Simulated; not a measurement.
```yaml
crystal:
  periodic: [false, false, false]
  atoms:
    - {symbol: Cs, position_ang: [0.000019, 0.000527, -0.000846]}
    - {symbol: Br, position_ang: [5.603309, 1.760631, 2.386325]}
    - {symbol: Br, position_ang: [-5.603328, -1.761158, -2.385460]}
basis:
  gaussian: {orbitals: ANO-RCC-VTZP}
total_charge: -1
hamiltonian: {xc: {name: revPBE0}, dispersion: d3bj}
output: {forces: true}
```

```sh
$ dft run in.yaml --threads 4 --pin off --events-out ev --progress --plain --max-ram 3916MiB
```

Output, abridged:

```
Functional definition: revPBE0
1248 factors; integrals over basis functions are off by at most 4.9e-4 eV
mean field evaluation 1: about -353704.4722 eV, gradient 1.1e1 eV
mean field evaluation 2: about -353704.6678 eV, gradient 6.0e0 eV
mean field evaluation 4: about -353704.8083 eV, gradient 2.7e-1 eV
mean field evaluation 8: about -353704.8097 eV, gradient 9.9e-3 eV
mean field evaluation 16: about -353704.8097 eV, gradient 5.5e-5 eV
mean field -353704.80969732 eV, -12998.4120066456 hartree, gradient 5.5e-5 eV, S^2 0.000000; 0 other end points of the search recorded, 0 dependent functions left out
reference -353704.80977713 eV, -12998.4120095786 hartree; 63, 63 occupied and 95, 95 virtual orbitals, 1248 factors
Total energy: -353704.84448244 eV, -12998.4132849750 hartree
Relativity: scalar
Atom 0 at     0.000019     0.000527    -0.000846 Å, force    -0.000093    -0.000125     0.000119 eV/Å
Atom 1 at     5.603309     1.760631     2.386325 Å, force    -0.270226    -0.084873    -0.115142 eV/Å
Atom 2 at    -5.603328    -1.761158    -2.385460 Å, force     0.270319     0.084998     0.115022 eV/Å
Dipole moment:    -0.000022     0.001049    -0.001754 e Å
```

Task: What is wrong with this run?

Result: The coordinates are in bohr but typed as ångström. The run converged. The result belongs to that input, not to the species as meant. The highest occupied level of an anion often lies above zero with these methods, and sets without diffuse functions describe the outer electron poorly.

The calculation behind this (3 atoms in its input) took 12 s of wall time on 4 threads of Arm Neoverse V1. The host was shared, and the program was a development build.
